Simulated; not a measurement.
Results of a calculation; reference values are marked as such.
All-electron atom: the nobelium ion No+ in [Rn] 5f14 7s1. Level of theory: Dirac Kohn-Sham, PBE, spin-unpolarised, spherical densities, finite nucleus; Fermi nuclear charge, rms radius 5.9 fm (estimated from 0.836 A^(1/3) + 0.57 fm) (a radial shooting solver on a logarithmic mesh with Libxc functionals).

Radial electron density D(r) = 4 pi r^2 rho(r):

r (bohr)  D(r) (e/bohr)
0.002419          101.4
0.003305          128.7
0.004552          153.6
0.006268          168.1
0.008632          166.6
0.01179           153.4
0.01624           146.1
0.02236           164.7
0.0308            196.6
0.04208           196.4
0.05794           167.9
0.0798            181.3
0.1099            198.9
0.1501            147.2
0.2067            141.0
0.2847            140.4
0.3921            72.38
0.5357            55.25
0.7377            46.00
1.016             26.41
1.399             13.57
1.911             5.229
2.632             1.453
3.625            0.4429
4.991            0.1171
6.819           0.01446
9.391         0.0004551

D(r) has 5 maxima, at r = 0.00712, 0.0361, 0.102, 0.247, 0.553 bohr, and minima at 0.0155, 0.0633, 0.178, 0.515 bohr, inside which lie 2.13, 10.74, 30.25, 64.26 electrons.

Time and hardware: the run behind this took 0.17 s on one thread (processor not recorded).
